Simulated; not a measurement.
Fr II, configuration [Rn] (the NIST ground configuration).

All-electron calculation, scalar-relativistic Kohn-Sham, Slater X-alpha with alpha = 0.918, spin-polarised, spherical densities, finite nucleus; Fermi nuclear charge, rms radius 5.6951 fm. Program: a radial shooting solver on a logarithmic mesh with Libxc functionals.

Energy parts (Ry):
part                    energy
total              -48762.5399
kinetic             56087.7800
electron-nucleus  -122196.7404
Hartree             18471.7042
exchange            -1125.2838

Orbitals (lengths in bohr, moments of r in powers of bohr):
| orbital | occ. | eigenvalue (Ry) | <r^2> |
|---|---|---|---|
| 1s | 2 | -7467.321 | 0.0003052 |
| 2s | 2 | -1370.836 | 0.004584 |
| 2p | 6 | -1160.946 | 0.003986 |
| 3s | 2 | -339.8212 | 0.02933 |
| 3p | 6 | -280.5414 | 0.03081 |
| 3d | 10 | -224.5026 | 0.02553 |
| 4s | 2 | -83.20910 | 0.1372 |
| 4p | 6 | -63.72778 | 0.1580 |
| 4d | 10 | -42.56246 | 0.1737 |
| 4f | 14 | -19.53789 | 0.1814 |
| 5s | 2 | -17.30543 | 0.6177 |
| 5p | 6 | -11.48666 | 0.7889 |
| 5d | 10 | -5.05315 | 1.175 |
| 6s | 2 | -2.69904 | 3.315 |
| 6p | 6 | -1.43684 | 5.240 |

The highest occupied level is 6p at -19.549 eV. Summed over all electrons, <r^2> = 61.82 bohr^2, which gives a Langevin (diamagnetic) susceptibility term of -49 x 10^-6 cm^3/mol. The electron density at the nucleus is 4.459e+06 e/bohr^3 (large components only). The density falls to 0.001 e/bohr^3 at r = 4.08 bohr.

The calculation behind this took 0.28 s of wall time on one thread (processor not recorded).
